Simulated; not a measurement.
A short molecular-dynamics run on Nb(C5H4Me)2H2 (C₁₂H₁₆Nb).

```yaml
crystal:
  periodic: [false, false, false]
  atoms:
    - {symbol: Nb, position_ang: [-0.136997, -0.041053, -0.001997]}
    - {symbol: C, position_ang: [0.396627, -0.322444, 2.352795]}
    - {symbol: C, position_ang: [1.721086, -0.704014, 2.946435]}
    - {symbol: C, position_ang: [-0.090477, 1.014249, 2.163596]}
    - {symbol: C, position_ang: [-1.449016, 0.953480, 1.719513]}
    - {symbol: C, position_ang: [-1.811211, -0.429614, 1.622652]}
    - {symbol: C, position_ang: [-0.674156, -1.214088, 2.008057]}
    - {symbol: H, position_ang: [2.045121, -1.704320, 2.602353]}
    - {symbol: H, position_ang: [1.653308, -0.728460, 4.055739]}
    - {symbol: H, position_ang: [2.508761, 0.021540, 2.668476]}
    - {symbol: H, position_ang: [0.482533, 1.928351, 2.354589]}
    - {symbol: H, position_ang: [-2.094940, 1.812601, 1.500909]}
    - {symbol: H, position_ang: [-2.791677, -0.820114, 1.324721]}
    - {symbol: H, position_ang: [-0.628940, -2.309283, 2.061127]}
    - {symbol: C, position_ang: [0.173770, 0.504353, -2.348851]}
    - {symbol: C, position_ang: [1.041802, 1.586041, -2.921803]}
    - {symbol: C, position_ang: [0.551068, -0.866941, -2.157396]}
    - {symbol: C, position_ang: [-0.597620, -1.608392, -1.736437]}
    - {symbol: C, position_ang: [-1.697321, -0.693297, -1.654165]}
    - {symbol: C, position_ang: [-1.221566, 0.606885, -2.028420]}
    - {symbol: H, position_ang: [0.706834, 2.588635, -2.594960]}
    - {symbol: H, position_ang: [1.007894, 1.558588, -4.032655]}
    - {symbol: H, position_ang: [2.095922, 1.461676, -2.609427]}
    - {symbol: H, position_ang: [1.552180, -1.276286, -2.332165]}
    - {symbol: H, position_ang: [-0.629199, -2.683664, -1.522283]}
    - {symbol: H, position_ang: [-2.726718, -0.946593, -1.373557]}
    - {symbol: H, position_ang: [-1.819681, 1.524887, -2.088409]}
    - {symbol: H, position_ang: [0.898164, 1.385869, -0.106110]}
    - {symbol: H, position_ang: [1.534438, -0.598581, 0.127684]}
basis:
  gaussian: {orbitals: def2-SVP}
magnetization: {spin_polarized: true, initial_magnetization: 1}
hamiltonian: {xc: {name: r2SCAN}}
md: {timestep: 0.5 fs, n_steps: 25, ensemble: nvt_nose_hoover, temperature: 300, initial_velocities: maxwell_boltzmann, seed: 639}
scf: {omitted_lower_state_checks: [starts]}
```

```sh
$ dft run in.yaml --threads 2 --pin off --events-out ev --progress --plain --max-ram 22528MiB --backend cuda --devices 0, --max-vram 18GiB
```

| step | time (fs) | potential energy (eV) | kinetic (eV) | T (K) | conserved (eV) |
| --- | --- | --- | --- | --- | --- |
| 0 | 0.0 | -14240.6268 | 1.0470 | 300 | -14239.5797 |
| 1 | 0.5 | -14240.5926 | 1.0136 | 290 | -14239.5790 |
| 2 | 1.0 | -14240.5096 | 0.9322 | 267 | -14239.5775 |
| 3 | 1.5 | -14240.4008 | 0.8250 | 236 | -14239.5758 |
| 4 | 2.0 | -14240.2928 | 0.7185 | 206 | -14239.5743 |
| 5 | 2.5 | -14240.2088 | 0.6354 | 182 | -14239.5735 |
| 6 | 3.0 | -14240.1620 | 0.5886 | 169 | -14239.5735 |
| 7 | 3.5 | -14240.1521 | 0.5780 | 166 | -14239.5743 |
| 8 | 4.0 | -14240.1667 | 0.5913 | 169 | -14239.5756 |
| 9 | 4.5 | -14240.1852 | 0.6085 | 174 | -14239.5770 |
| 10 | 5.0 | -14240.1859 | 0.6081 | 174 | -14239.5781 |
| 11 | 5.5 | -14240.1522 | 0.5743 | 165 | -14239.5784 |
| 12 | 6.0 | -14240.0799 | 0.5027 | 144 | -14239.5778 |
| 13 | 6.5 | -14239.9804 | 0.4049 | 116 | -14239.5761 |
| 14 | 7.0 | -14239.8804 | 0.3071 | 88 | -14239.5740 |
| 15 | 7.5 | -14239.8131 | 0.2415 | 69 | -14239.5724 |
| 16 | 8.0 | -14239.8034 | 0.2321 | 66 | -14239.5722 |
| 17 | 8.5 | -14239.8545 | 0.2820 | 81 | -14239.5735 |
| 18 | 9.0 | -14239.9458 | 0.3712 | 106 | -14239.5757 |
| 19 | 9.5 | -14240.0429 | 0.4664 | 134 | -14239.5777 |
| 20 | 10.0 | -14240.1134 | 0.5361 | 154 | -14239.5788 |
| 21 | 10.5 | -14240.1392 | 0.5622 | 161 | -14239.5788 |
| 22 | 11.0 | -14240.1198 | 0.5440 | 156 | -14239.5778 |
| 23 | 11.5 | -14240.0694 | 0.4954 | 142 | -14239.5763 |
| 24 | 12.0 | -14240.0110 | 0.4388 | 126 | -14239.5748 |
| 25 | 12.5 | -14239.9687 | 0.3979 | 114 | -14239.5736 |

Velocities are drawn at the set temperature; a run this short doesn't reach equilibrium.

In the def2 sets Nb takes a core potential; there is no spin–orbit coupling.

Frames (Å, forces in eV/Å):

```xyz
29
time=0.0 fs
Nb   -0.137   -0.041   -0.002    0.229    0.057    0.022
C     0.397   -0.322    2.353   -0.204    0.069   -0.014
C     1.721   -0.704    2.946    0.130   -0.034    0.039
C    -0.090    1.014    2.164   -0.034   -0.082    0.056
C    -1.449    0.953    1.720    0.039   -0.080    0.036
C    -1.811   -0.430    1.623    0.065    0.046    0.063
C    -0.674   -1.214    2.008    0.001    0.073    0.034
H     2.045   -1.704    2.602   -0.083    0.216    0.071
H     1.653   -0.728    4.056    0.002    0.011   -0.245
H     2.509    0.022    2.668   -0.182   -0.153    0.057
H     0.483    1.928    2.355   -0.113   -0.190   -0.053
H    -2.095    1.813    1.501    0.132   -0.175    0.037
H    -2.792   -0.820    1.325    0.199    0.079    0.054
H    -0.629   -2.309    2.061   -0.007    0.216   -0.018
C     0.174    0.504   -2.349   -0.122   -0.168    0.013
C     1.042    1.586   -2.922    0.086    0.106   -0.047
C     0.551   -0.867   -2.157   -0.077    0.040   -0.065
C    -0.598   -1.608   -1.736   -0.012    0.092   -0.026
C    -1.697   -0.693   -1.654    0.077    0.000   -0.073
C    -1.222    0.607   -2.028    0.044   -0.057   -0.030
H     0.707    2.589   -2.595    0.065   -0.227   -0.066
H     1.008    1.559   -4.033   -0.001   -0.003    0.246
H     2.096    1.462   -2.609   -0.237    0.018   -0.066
H     1.552   -1.276   -2.332   -0.205    0.084    0.048
H    -0.629   -2.684   -1.522    0.012    0.218   -0.034
H    -2.727   -0.947   -1.374    0.208    0.054   -0.053
H    -1.820    1.525   -2.088    0.117   -0.178    0.019
H     0.898    1.386   -0.106   -0.049   -0.056   -0.008
H     1.534   -0.599    0.128   -0.082    0.023    0.002
29
time=1.5 fs
Nb   -0.137   -0.043   -0.005   -0.119    0.338    0.219
C     0.388   -0.325    2.358    0.559    0.395    0.124
C     1.725   -0.703    2.944   -0.629   -0.277    0.706
C    -0.093    1.013    2.172    0.473    0.747    0.009
C    -1.439    0.947    1.713   -0.648    0.700    0.052
C    -1.820   -0.422    1.622    0.681   -0.423    0.159
C    -0.671   -1.211    2.008   -0.316   -1.188    0.006
H     2.043   -1.701    2.620    0.041   -0.033   -0.117
H     1.659   -0.733    4.058   -0.116   -0.032   -0.341
H     2.510    0.012    2.724    0.262    0.333   -0.360
H     0.468    1.976    2.327   -0.456   -1.115   -0.059
H    -2.090    1.826    1.518    0.383   -0.555    0.048
H    -2.793   -0.813    1.331   -0.060    0.009   -0.031
H    -0.590   -2.345    2.069   -0.235    1.451   -0.116
C     0.167    0.505   -2.353    0.222    0.125   -0.021
C     1.042    1.582   -2.927   -0.398   -0.090    0.143
C     0.548   -0.851   -2.151    1.549   -1.195   -0.533
C    -0.591   -1.600   -1.731   -0.526   -0.827    0.221
C    -1.702   -0.693   -1.650    1.869    0.374   -0.535
C    -1.213    0.607   -2.024   -1.018    0.490    0.064
H     0.718    2.569   -2.571   -0.042    0.064   -0.148
H     0.994    1.542   -4.029    0.053    0.119    0.031
H     2.076    1.452   -2.605    0.289   -0.089   -0.008
H     1.581   -1.298   -2.380   -1.566    0.779    0.463
H    -0.656   -2.697   -1.487    0.252    1.061   -0.323
H    -2.697   -0.963   -1.421   -1.252   -0.232    0.401
H    -1.832    1.538   -2.056    0.542   -0.688   -0.046
H     0.879    1.407   -0.127   -0.074   -0.150    0.022
H     1.503   -0.595    0.148    0.280   -0.091   -0.033
29
time=3.5 fs
Nb   -0.136   -0.047   -0.009   -0.502    0.639    0.478
C     0.377   -0.328    2.365    1.328    0.769    0.230
C     1.728   -0.704    2.943   -1.048   -0.227    0.954
C    -0.096    1.014    2.182    0.504    0.769   -0.255
C    -1.427    0.941    1.706   -1.014    1.041    0.224
C    -1.830   -0.413    1.621    1.305   -0.945    0.246
C    -0.667   -1.211    2.008   -0.673   -1.289   -0.081
H     2.043   -1.699    2.638    0.169   -0.264   -0.313
H     1.663   -0.741    4.051   -0.259   -0.088   -0.104
H     2.520    0.012    2.785    0.374    0.512   -0.659
H     0.435    2.003    2.288   -0.290   -1.285    0.126
H    -2.071    1.826    1.542    0.264   -0.460   -0.080
H    -2.797   -0.804    1.338   -0.282   -0.050   -0.106
H    -0.547   -2.346    2.075   -0.450    1.545   -0.161
C     0.159    0.507   -2.358    0.598    0.355   -0.036
C     1.042    1.575   -2.933   -0.687   -0.274    0.451
C     0.549   -0.833   -2.144    1.840   -1.972   -0.794
C    -0.583   -1.591   -1.722   -0.913   -0.882    0.258
C    -1.703   -0.693   -1.647    2.189    0.378   -0.618
C    -1.205    0.608   -2.018   -1.718    0.492    0.192
H     0.731    2.545   -2.544   -0.145    0.386   -0.226
H     0.977    1.525   -4.024    0.108    0.245   -0.269
H     2.061    1.435   -2.599    0.639   -0.177   -0.012
H     1.569   -1.300   -2.429   -1.648    0.961    0.703
H    -0.683   -2.679   -1.451    0.473    1.017   -0.455
H    -2.700   -0.992   -1.472   -1.317   -0.168    0.486
H    -1.830    1.534   -2.015    0.555   -0.583   -0.166
H     0.851    1.431   -0.153   -0.076   -0.223    0.063
H     1.471   -0.594    0.173    0.675   -0.221   -0.077
29
time=5.0 fs
Nb   -0.136   -0.049   -0.011   -0.566    0.742    0.674
C     0.372   -0.328    2.371    1.584    0.946    0.204
C     1.729   -0.704    2.944   -0.687    0.024    0.733
C    -0.097    1.016    2.190    0.082   -0.096   -0.519
C    -1.420    0.938    1.700   -0.879    0.749    0.420
C    -1.834   -0.409    1.621    1.406   -1.278    0.226
C    -0.665   -1.214    2.008   -0.884   -0.134   -0.164
H     2.047   -1.703    2.645    0.162   -0.152   -0.345
H     1.659   -0.749    4.043   -0.311   -0.113    0.205
H     2.536    0.023    2.814   -0.058    0.147   -0.682
H     0.403    1.992    2.263    0.256   -0.535    0.321
H    -2.050    1.814    1.559   -0.128    0.030   -0.234
H    -2.807   -0.798    1.340   -0.166    0.000   -0.081
H    -0.525   -2.309    2.075   -0.460    0.446   -0.122
C     0.154    0.510   -2.362    0.733    0.319    0.019
C     1.040    1.570   -2.936   -0.420   -0.219    0.643
C     0.553   -0.823   -2.141    0.662   -1.765   -0.592
C    -0.579   -1.586   -1.715   -0.871   -0.052    0.007
C    -1.700   -0.691   -1.646    0.752   -0.084   -0.421
C    -1.203    0.611   -2.013   -1.572   -0.035    0.215
H     0.737    2.536   -2.529   -0.124    0.396   -0.315
H     0.967    1.517   -4.026    0.141    0.303   -0.296
H     2.064    1.419   -2.595    0.368   -0.138   -0.156
H     1.520   -1.279   -2.448   -0.469    0.488    0.507
H    -0.693   -2.642   -1.434    0.491    0.114   -0.307
H    -2.734   -1.018   -1.498    0.117    0.312    0.315
H    -1.815    1.516   -1.988    0.136    0.065   -0.225
H     0.828    1.443   -0.172   -0.053   -0.228    0.091
H     1.463   -0.599    0.191    0.759   -0.250   -0.122
29
time=7.0 fs
Nb   -0.136   -0.051   -0.015   -0.304    0.689    0.936
C     0.370   -0.326    2.380    1.524    0.943    0.038
C     1.728   -0.705    2.948   -0.041    0.150    0.442
C    -0.098    1.019    2.198   -0.577   -1.573   -0.768
C    -1.413    0.936    1.694   -0.644    0.252    0.610
C    -1.837   -0.406    1.622    1.169   -1.530    0.117
C    -0.666   -1.217    2.008   -1.061    2.169   -0.239
H     2.056   -1.712    2.643    0.031    0.249   -0.257
H     1.644   -0.763    4.040   -0.262   -0.108    0.395
H     2.554    0.042    2.832   -0.656   -0.387   -0.581
H     0.372    1.964    2.239    1.078    0.888    0.503
H    -2.028    1.802    1.572   -0.595    0.627   -0.382
H    -2.824   -0.789    1.342    0.203    0.113    0.011
H    -0.510   -2.252    2.073   -0.273   -1.754   -0.008
C     0.149    0.513   -2.368    0.684    0.076    0.182
C     1.037    1.562   -2.939    0.158    0.108    0.617
C     0.559   -0.815   -2.137   -2.111   -0.619    0.177
C    -0.577   -1.579   -1.706   -0.530    1.266   -0.489
C    -1.693   -0.690   -1.645   -0.775   -0.495   -0.267
C    -1.204    0.613   -2.006   -0.951   -0.797    0.118
H     0.741    2.536   -2.521    0.001    0.146   -0.442
H     0.959    1.518   -4.037    0.172    0.315   -0.017
H     2.078    1.393   -2.596   -0.249    0.003   -0.376
H     1.448   -1.238   -2.460    2.193   -0.751   -0.273
H    -0.689   -2.592   -1.422    0.373   -1.380    0.038
H    -2.771   -1.041   -1.522    1.435    0.754    0.236
H    -1.792    1.498   -1.960   -0.519    0.986   -0.235
H     0.796    1.451   -0.194    0.002   -0.172    0.120
H     1.477   -0.613    0.209    0.525   -0.168   -0.206
29
time=8.5 fs
Nb   -0.136   -0.053   -0.017    0.030    0.563    1.127
C     0.372   -0.322    2.386    1.288    0.727   -0.140
C     1.727   -0.705    2.952    0.092    0.021    0.485
C    -0.100    1.017    2.203   -0.452   -1.494   -0.783
C    -1.410    0.935    1.691   -0.846    0.372    0.600
C    -1.836   -0.408    1.623    0.943   -1.443    0.029
C    -0.668   -1.215    2.007   -0.864    2.295   -0.143
H     2.065   -1.714    2.634   -0.078    0.461   -0.170
H     1.627   -0.776    4.046   -0.138   -0.071    0.224
H     2.553    0.047    2.830   -0.748   -0.478   -0.459
H     0.372    1.961    2.234    1.088    0.930    0.518
H    -2.025    1.806    1.573   -0.516    0.491   -0.374
H    -2.833   -0.781    1.342    0.376    0.123    0.051
H    -0.507   -2.247    2.070   -0.267   -1.893    0.000
C     0.148    0.516   -2.372    0.500   -0.091    0.332
C     1.035    1.557   -2.940    0.409    0.415    0.358
C     0.561   -0.810   -2.135   -2.397   -0.392    0.202
C    -0.576   -1.572   -1.700   -0.320    0.985   -0.573
C    -1.690   -0.689   -1.645   -1.020   -0.416   -0.235
C    -1.207    0.613   -2.001   -0.801   -0.585    0.006
H     0.745    2.541   -2.525    0.090   -0.045   -0.460
H     0.957    1.526   -4.047    0.166    0.262    0.235
H     2.084    1.373   -2.605   -0.475    0.095   -0.413
H     1.440   -1.223   -2.473    2.479   -0.924   -0.360
H    -0.676   -2.586   -1.413    0.337   -1.368    0.030
H    -2.767   -1.041   -1.534    1.389    0.724    0.297
H    -1.787    1.506   -1.944   -0.515    0.885   -0.243
H     0.772    1.453   -0.207    0.056   -0.097    0.130
H     1.501   -0.628    0.218    0.194   -0.050   -0.271
29
time=10.5 fs
Nb   -0.135   -0.055   -0.020    0.434    0.393    1.347
C     0.377   -0.315    2.395    0.808    0.216   -0.395
C     1.725   -0.705    2.958   -0.356   -0.285    0.761
C    -0.104    1.012    2.208    0.520    0.209   -0.632
C    -1.408    0.936    1.688   -1.418    0.965    0.434
C    -1.832   -0.413    1.624    0.785   -0.898   -0.044
C    -0.674   -1.207    2.006   -0.141    0.007    0.171
H     2.073   -1.701    2.617   -0.139    0.372   -0.116
H     1.599   -0.796    4.061    0.093    0.008   -0.179
H     2.528    0.040    2.813   -0.308   -0.096   -0.288
H     0.407    1.982    2.244    0.259   -0.423    0.420
H    -2.036    1.826    1.563   -0.002   -0.234   -0.245
H    -2.832   -0.765    1.345    0.268   -0.023    0.014
H    -0.513   -2.294    2.066   -0.512    0.213   -0.098
C     0.146    0.520   -2.376    0.143   -0.206    0.512
C     1.033    1.551   -2.940    0.336    0.715   -0.109
C     0.557   -0.806   -2.131    0.284   -1.260   -0.886
C    -0.575   -1.560   -1.694   -0.135   -1.001   -0.281
C    -1.688   -0.690   -1.646   -0.062    0.183   -0.269
C    -1.213    0.613   -1.993   -0.983    0.579   -0.147
H     0.752    2.545   -2.546    0.128   -0.088   -0.305
H     0.959    1.545   -4.051    0.101    0.117    0.326
H     2.077    1.350   -2.631   -0.236    0.128   -0.242
H     1.501   -1.228   -2.499   -0.063    0.132    0.584
H    -0.648   -2.616   -1.401    0.321    0.127   -0.343
H    -2.720   -1.018   -1.539   -0.068    0.199    0.490
H    -1.794    1.542   -1.932    0.043   -0.175   -0.284
H     0.742    1.453   -0.220    0.134    0.018    0.131
H     1.538   -0.649    0.221   -0.235    0.109   -0.327
29
time=12.5 fs
Nb   -0.135   -0.057   -0.022    0.681    0.301    1.481
C     0.385   -0.308    2.402    0.139   -0.355   -0.647
C     1.723   -0.706    2.967   -1.016   -0.437    0.847
C    -0.106    1.007    2.210    1.190    1.391   -0.449
C    -1.410    0.939    1.686   -1.536    1.073    0.298
C    -1.826   -0.422    1.625    0.726   -0.052   -0.071
C    -0.680   -1.199    2.005    0.515   -1.601    0.438
H     2.076   -1.675    2.596   -0.091   -0.052   -0.144
H     1.575   -0.815    4.069    0.305    0.079   -0.331
H     2.492    0.030    2.785    0.359    0.487   -0.123
H     0.451    1.989    2.269   -0.427   -1.245    0.263
H    -2.048    1.838    1.542    0.298   -0.629   -0.117
H    -2.822   -0.751    1.348   -0.069   -0.250   -0.086
H    -0.537   -2.335    2.058   -0.545    1.593   -0.116
C     0.145    0.523   -2.378   -0.200   -0.310    0.645
C     1.032    1.547   -2.941    0.000    0.807   -0.440
C     0.553   -0.805   -2.130    1.904   -1.463   -1.499
C    -0.576   -1.551   -1.688    0.188   -2.395   -0.160
C    -1.685   -0.690   -1.648    1.203    0.816   -0.322
C    -1.222    0.614   -1.986   -0.751    1.305   -0.349
H     0.764    2.547   -2.577    0.087    0.105    0.001
H     0.965    1.569   -4.045   -0.017   -0.064    0.050
H     2.063    1.331   -2.665    0.354    0.077    0.049
H     1.564   -1.231   -2.503   -1.658    0.682    1.084
H    -0.608   -2.643   -1.401    0.145    1.119   -0.525
H    -2.678   -0.988   -1.525   -1.821   -0.421    0.700
H    -1.800    1.572   -1.930    0.351   -0.885   -0.277
H     0.717    1.454   -0.228    0.195    0.110    0.127
H     1.567   -0.666    0.212   -0.507    0.213   -0.328
```

Hardware: 2 threads of AMD EPYC 7R13 on a shared host and a share (18 GiB) of an NVIDIA H100 80GB HBM3. Wall time 2.6 min, peak host memory 1.2 GiB.
